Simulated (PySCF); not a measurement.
Distorted geometries of [Gd(CO3)]+

[Gd(CO3)]+ (singlet in the valence; each metal's 4f electrons, 7 of them, lie in its core potential, out of spins and levels). PySCF 2.14.0, RKS BP86, Gd lcecp-1-SVP with ECP53, O def2-SVP, C def2-SVP; non-relativistic Hamiltonian with scalar-relativistic core potentials where named; density fitting; no spin-orbit coupling. Relaxed geometry:

```xyz
5

Gd    0.0000    0.0000   -0.4418
O     1.1192    0.0000    1.2704
O    -1.1192    0.0000    1.2704
C     0.0000    0.0000    2.1193
O     0.0000    0.0000    3.3057
```

Task: Order these distorted geometries by energy above the relaxed one, lowest first.
A.
```xyz
5

Gd   -0.0401    0.1201   -0.4519
O     1.1271   -0.1948    1.1835
O    -1.1750    0.0281    1.1777
C    -0.1123    0.0500    2.0988
O     0.2002   -0.0034    3.5158
```
B.
```xyz
5

Gd   -0.0226    0.0037   -0.4440
O     1.1264    0.0086    1.2091
O    -1.0866    0.0160    1.2696
C    -0.0169    0.0017    2.1594
O    -0.0002   -0.0299    3.3298
```
C.
```xyz
5

Gd   -0.0910   -0.0295   -0.4022
O     1.1291   -0.0637    1.2291
O    -1.0668   -0.0547    1.3437
C     0.0585    0.1034    2.1387
O    -0.0297    0.0446    3.2146
```

Result: B (0.11 eV), C (0.97 eV), A (2.52 eV).

Task: Which forces (eV/Å) act in the one that lies 2.52 eV up?

Result: 
```
Gd   1.43 -0.15 -1.43
O   -2.02  0.92  0.92
O   -0.05  0.56  4.00
C    3.87 -2.09  6.38
O   -3.23  0.76 -9.88
```
Forces carry noise of the integration grid, about 0.01 to 0.03 eV/Å.

An lcecp potential fixes the number of 4f electrons, so in runs with it no electron can move into or out of that shell.

Time and hardware: 4 timed runs behind this (inputs of 5 atoms) needed 2.8 to 23 s of wall time each, on 2 threads of Intel Xeon 6975P-C (Granite Rapids). The hosts were shared with other jobs, which can slow a run.
